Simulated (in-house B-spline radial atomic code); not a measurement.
Ionisation energies along the 89-electron series, configuration 1s2 2s2 2p6 3s2 3p6 3d10 4s2 4p6 4d10 4f14 5s2 5p6 5d10 5f5/2(6) 5f7/2(2) 6s2 6p1/2(1), as differences of self-consistent energies. Dirac energy differences include first-order Breit, QED and recoil terms. NIST's values go from ground level to ground level; the uncertainty of those that are theory runs from under 0.1 % in few-electron ions to several per cent in heavy many-electron ones. Computed with a radial B-spline atomic code at the basis-set limit: Dirac-Hartree-Fock, jj configuration that fills j = l - 1/2 first, finite nuclei.

For ions that NIST doesn't list, the configuration is carried over from the isoelectronic series.

A number in brackets counts the electrons of a j subshell.

```csv
ion,configuration after,ionisation energy (eV),IE/(q+1)² (eV),-ε less Coulomb ΔSCF (eV),Breit and QED recoil part (eV)
Rg22+,[Xe] 4f14 5d10 5f5/2(6) 5f7/2(2) 6s2,533.3,1.0081,0.57957,-1.2469
Cn23+,[Xe] 4f14 5d10 5f5/2(6) 5f7/2(2) 6s2,570.4,0.99019,0.5859,-1.3489
Fl25+,[Xe] 4f14 5d10 5f5/2(6) 5f7/2(2) 6s2,648.2,0.95888,0.60085,-1.5708
Mc26+,[Xe] 4f14 5d10 5f5/2(6) 5f7/2(2) 6s2,689.1,0.9452,0.60942,-1.6911
Lv27+,[Xe] 4f14 5d10 5f5/2(6) 5f7/2(2) 6s2,731.2,0.93267,0.61868,-1.8179
Ts28+,[Xe] 4f14 5d10 5f5/2(6) 5f7/2(2) 6s2,774.7,0.92119,0.62866,-1.9514
Og29+,[Xe] 4f14 5d10 5f5/2(6) 5f7/2(2) 6s2,819.6,0.91067,0.63934,-2.0917
```

Timing: 14 timed runs behind this took 0.86 to 1.5 s of wall time each (median 1.2 s), on one thread (processor not recorded).
